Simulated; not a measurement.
Input (PBE0/def2-SVP):

Input:
```yaml
crystal:
  periodic: [false, false, false]
  atoms:
    - {symbol: I, position_ang: [-0.00000000, -0.00000000, -1.30342046]}
    - {symbol: I, position_ang: [0.00000000, 0.00000000, 1.30342046]}
basis:
  gaussian:
    orbitals: def2-SVP
hamiltonian:
  xc: {name: PBE0}
total_charge: 1
magnetization: {spin_polarized: true, initial_magnetization: 1}
```

Output:

```
Functional definition: PBE0
integrals: 0.01 GiB planned
670 factors; integrals over basis functions are off by at most 2.1e-4 eV
mean field: 0.27 GiB planned
mean field evaluation 1: about -16192.8490 eV, gradient 7.0e0 eV
mean field evaluation 2: about -16192.9826 eV, gradient 4.9e0 eV
mean field evaluation 4: about -16193.0961 eV, gradient 1.7e-1 eV
mean field evaluation 8: about -16193.1356 eV, gradient 3.1e-3 eV
mean field evaluation 16: about -16193.0630 eV, gradient 2.8e0 eV
mean field -16193.13555185 eV, -595.0867554291 hartree, gradient 4.6e-6 eV, S^2 0.752249; 2 other end points of the search recorded, 0 dependent functions left out
reference -16193.13556837 eV, -595.0867560359 hartree; 25, 24 occupied and 27, 28 virtual orbitals, 670 factors
Total energy: -16193.13556837 eV, -595.0867560359 hartree
```
